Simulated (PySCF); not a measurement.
Assignment exercise: C7H10NOP

Numbering as in the mapped SMILES `[CH2:1]=[CH:2][c:3]1[o:4][c:5]([N:6]([CH3:7])[CH3:8])[cH:9][p:10]1`. Each H is labelled by its parent atom. Ha(C1) is cis to C3; Hb(C1) is trans to C3.

[PySCF: geometry from GFN2-xTB; GIAO PBE0/pcSseg-1 shieldings; a single conformation; averaged over atoms made equivalent by symmetry, fast rotation or ring inversion; no solvent; non-relativistic]

References, each an isolated molecule treated in the same way: ¹³C and ¹H vs TMS.

Problem. Assign these signals to the numbered atoms. ¹³C{¹H} NMR (computed): δ 192.7, 168.5, 137.0, 110.3, 98.9, 39.8.

Solution. 
192.7 → C3, substituted aromatic carbon next to the ring oxygen
168.5 → C5, aromatic carbon bearing nitrogen: an ipso carbon deshielded by its heteroatom
137.0 → C2, alkene CH: an sp2 carbon of a C=C bond
110.3 → C1, terminal =CH2 carbon: an sp2 carbon of a C=C bond
98.9 → C9, aromatic CH: π donation from the O or N substituent raises the electron density at positions ortho and para to it
39.8 → C7/C8, methyl carbon bonded to N: pulled downfield by the heteroatom

Problem. Assign these signals to the numbered atoms. ¹H NMR (500 MHz, computed): δ 6.87 (m, 1H), 5.74 (m, 1H), 5.53 (m, 1H), 5.09 (m, 1H), 3.03 (s, 6H).

Solution. 
```tsv
δ (ppm)	atoms	environment	reason
6.87	H(C2)	hydrogen on an alkene CH	a vinylic proton, deshielded by the sp2 carbon and the C=C anisotropy
5.74	Ha(C1)	hydrogen on a terminal =CH2 carbon	olefinic region
5.53	H(C9)	hydrogen on an aromatic CH	π donation from the O or N substituent shields it against benzene
5.09	Hb(C1)	hydrogen on a terminal =CH2 carbon	a vinylic proton, deshielded by the sp2 carbon and the C=C anisotropy
3.03	H(C7)/H(C8)	hydrogen on a methyl carbon bonded to N	its carbon carries N, an electronegative neighbour
```

Splittings by ³¹P in the carbon and heteronuclear signals aren't shown, as no couplings were computed. Shifts are as computed. Against solution values, carbons near 30 ppm lie about +3 ppm off and those near 130 ppm about +5 ppm. Of 1211 compounds with measured shifts, 218 miss one by over three times the rms of a fit or turn the order of signals round; such compounds aren't used in these exercises. Multiplicities follow the n + 1 count of equivalent neighbours, as no J values were calculated; m marks all less simple cases, F and P coupling included.

Timing: the PBE0/pcSseg-1 NMR shielding run behind this (20 atoms in its input) took 58 s on one thread (processor not recorded).
